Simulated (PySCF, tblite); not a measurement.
Isomers of C4H6F2O2Si. Level: GFN2-xTB in tblite, geometry and Hessian alike; calculated harmonic values, unscaled, isolated species. This tight-binding method is rough: wavenumbers can miss measured ones by several per cent, in bad cases by 10 to 20. Modes of hydrogen on silicon can be 10 to 20 % off. One conformer each.

Electronic energies: PBE0/pcSseg-1 single points on the GFN2-xTB geometries (PySCF, gas phase).

| SMILES | electronic energy, lowest = 0 (kcal/mol) |
| --- | --- |
| O=C1CO[C@@H]([SiH2]F)[C@@H]1F | 72.4 |
| COC1=C[C@@H](F)[Si@H](F)O1 | 45.8 |
| O=C1CC(O[SiH](F)F)C1 | 0.0 |
| O=C[C@@]1(F)CO[SiH2][C@H]1F | 88.6 |
| O=C[C@@H]1OC[C@H](F)[Si@@H]1F | 71.3 |
| FC(F)C1=CO[SiH2]CO1 | 92.0 |
| COC1=C[C@@H](F)[Si@@H](F)O1 | 47.2 |

Problem. How do GFN2-xTB zero-point energies change the relative energies?

Solution. 
```csv
SMILES,ZPE (kcal/mol),of it from modes above 1550 cm⁻¹,electronic (kcal/mol),"with ZPE, lowest = 0 (kcal/mol)",lowest mode (cm⁻¹),rings
O=C1CC(O[SiH](F)F)C1,61.8,27.7,0.0,0.0,18,1
COC1=C[C@@H](F)[Si@H](F)O1,61.3,27.5,45.8,45.4,66,1
COC1=C[C@@H](F)[Si@@H](F)O1,61.5,27.5,47.2,46.9,64,1
O=C[C@@H]1OC[C@H](F)[Si@@H]1F,60.9,26.7,71.3,70.4,40,1
O=C1CO[C@@H]([SiH2]F)[C@@H]1F,59.7,26.2,72.4,70.3,43,1
O=C[C@@]1(F)CO[SiH2][C@H]1F,59.7,25.9,88.6,86.5,91,1
FC(F)C1=CO[SiH2]CO1,59.9,26.2,92.0,90.1,31,1
```

The zero-point energies span 2.1 kcal/mol, from `O=C1CO[C@@H]([SiH2]F)[C@@H]1F` to `O=C1CC(O[SiH](F)F)C1`. The lowest isomer stays, but the order above it changes.

Problem. And how do the electronic energies of GFN2-xTB itself compare?

Solution. `O=C1CC(O[SiH](F)F)C1` 0.0; `COC1=C[C@@H](F)[Si@H](F)O1` 45.5; `COC1=C[C@@H](F)[Si@@H](F)O1` 46.9; `O=C[C@@H]1OC[C@H](F)[Si@@H]1F` 89.5; `O=C1CO[C@@H]([SiH2]F)[C@@H]1F` 72.8; `O=C[C@@]1(F)CO[SiH2][C@H]1F` 87.0; `FC(F)C1=CO[SiH2]CO1` 82.5 kcal/mol, lowest = 0. Against the energies above, taken from the same isomer `O=C1CC(O[SiH](F)F)C1`, the largest difference is 18.2 kcal/mol.

Problem. What do entropy and thermal enthalpy add at 298.15 K and 1 bar (rigid rotor, harmonic oscillator, one conformer each)?

Solution. 
| SMILES | point group | symmetry number | S (cal/(mol K)) | H − H(0) (kcal/mol) | ZPE + H − H(0) − TS (kcal/mol) |
| --- | --- | --- | --- | --- | --- |
| COC1=C[C@@H](F)[Si@H](F)O1 | C1 | 1 | 98.4 | 6.83 | 38.8 |
| COC1=C[C@@H](F)[Si@@H](F)O1 | C1 | 1 | 98.4 | 6.81 | 38.9 |
| O=C[C@@H]1OC[C@H](F)[Si@@H]1F | C1 | 1 | 97.9 | 6.70 | 38.4 |
| O=C1CO[C@@H]([SiH2]F)[C@@H]1F | C1 | 1 | 99.1 | 6.70 | 36.8 |
| O=C[C@@]1(F)CO[SiH2][C@H]1F | C1 | 1 | 94.1 | 6.51 | 38.1 |
| FC(F)C1=CO[SiH2]CO1 | C1 | 1 | 96.8 | 6.49 | 37.6 |

Not tabulated: `O=C1CC(O[SiH](F)F)C1` (lowest mode only 18 cm⁻¹).

Wall time of the runs with 15 atoms in the input: PBE0/pcSseg-1 NMR shielding in PySCF (7 runs), 56 to 73 s each. They ran on one thread of Arm Neoverse N1. The hosts were shared with other jobs, which can slow a run.
